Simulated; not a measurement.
Results of a calculation; reference values are marked as such.
All-electron atom: Pb4+ in [Kr] 4d10 4f14 5s2 5p5.5 5d10 6s0.5 (fractional occupations, a model configuration).

Code: a radial shooting solver on a logarithmic mesh with Libxc functionals. Model: scalar-relativistic Kohn-Sham, BLYP, spin-polarised, spherical densities, finite nucleus; open shells are filled with parallel spins first (spin-orbit coupling, left out, can overturn this in heavy ions); Fermi nuclear charge, rms radius 5.5012 fm.

Energy parts (Ry):
part                        energy
total                  -41744.3289
kinetic                 47149.6311
electron-nucleus      -103935.9667
Hartree                 15813.9204
exchange-correlation     -771.9137

Orbitals (lengths in bohr, moments of r in powers of bohr; <r^-3> diverges for s and p1/2):
orbital,occ.,eigenvalue (Ry),<r^-3>,<r^2>,<r>
1s up,1,-6477.331,-,0.0003574,0.01606
1s down,1,-6477.324,-,0.0003574,0.01606
2s up,1,-1161.410,-,0.005422,0.06761
2s down,1,-1161.406,-,0.005422,0.06761
2p up,3,-997.1755,29560,0.004617,0.06143
2p down,3,-997.1698,29560,0.004617,0.06143
3s up,1,-281.3273,-,0.03487,0.1746
3s down,1,-281.3227,-,0.03487,0.1746
3p up,3,-234.2088,6858,0.03612,0.1765
3p down,3,-234.2037,6858,0.03612,0.1765
3d up,5,-186.0193,832.9,0.02992,0.1599
3d down,5,-186.0142,832.9,0.02992,0.1599
4s up,1,-66.24792,-,0.1666,0.3843
4s down,1,-66.23954,-,0.1666,0.3843
4p up,3,-50.79741,1687,0.1909,0.4100
4p down,3,-50.78868,1687,0.1909,0.4099
4d up,5,-32.87895,181.1,0.2143,0.4309
4d down,5,-32.86892,181.2,0.2142,0.4309
5s up,1,-13.87299,-,0.8105,0.8507
5s down,1,-13.83317,-,0.8103,0.8507
4f up,7,-13.09368,36.74,0.2462,0.4535
4f down,7,-13.08117,36.77,0.2458,0.4532
5p up,3,-9.56136,318.5,1.059,0.9698
5p down,2.5,-9.52087,318.5,1.059,0.9698
5d up,5,-4.70647,22.98,1.784,1.246
5d down,5,-4.66625,22.97,1.783,1.246
6s up,0.5,-3.63782,-,4.488,2.008
6s down,0,-3.59804,-,4.516,2.014

The highest occupied level is 6s up at -49.495 eV. Spin moment in Bohr magnetons: 1. The spin density at the nucleus is 184.9 e/bohr^3 (1s -1.0, 2s 0.6, 3s 0.7, 4s 0.5, 5s -1.6, 6s 185.7).

Cost: the calculation behind this took 0.36 s on one thread (processor not recorded).
